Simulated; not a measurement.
Consider the cleavage of the B–B bond: `BBCOC` + `CCN` → `BNCC` + `BCOC`.

Isolated molecules relaxed with PBE0-D4/def2-TZVP; ΔE leaves out vibrations. CCSD(T)/CBS adds triple-zeta CCSD(T) − MP2 to the extrapolated MP2 energy (def2 sets, frozen cores). DFT in def2-TZVPP. One conformer a species, not always the lowest.

Is it downhill or uphill in electronic energy at CCSD(T)/CBS, and by how much? (Estimate.)

The program gave: Downhill: ΔE = -1.72 eV.

What do these levels give: r2SCAN-D4, PBE0-D4, ωB97X-V, PBE, r2SCAN, PBE0, SCS-MP2/def2-TZVPP, CCSD/def2-TZVPP, CCSD(T)/def2-TZVPP, MP2/def2-QZVPP, MP2/CBS(def2), CCSD/CBS(def2)? (An estimate is asked.)

The calculation gave: r2SCAN-D4 -1.65, PBE0-D4 -1.65, ωB97X-V -1.67, PBE -1.62, r2SCAN -1.65, PBE0 -1.64, SCS-MP2/def2-TZVPP -1.79, CCSD/def2-TZVPP -1.72, CCSD(T)/def2-TZVPP -1.74, MP2/def2-QZVPP -1.80, MP2/CBS(def2) -1.79, CCSD/CBS(def2) -1.70 eV.

Largest T1 diagnostic among the species: 0.012.

Wall times of runs on species here: PBE0-D4/def2-TZVP vibrational analysis (3 runs), 47 s to 2.9 min each. They ran on 2 threads of Arm Neoverse V1 (where recorded). Some shared hosts; development build.
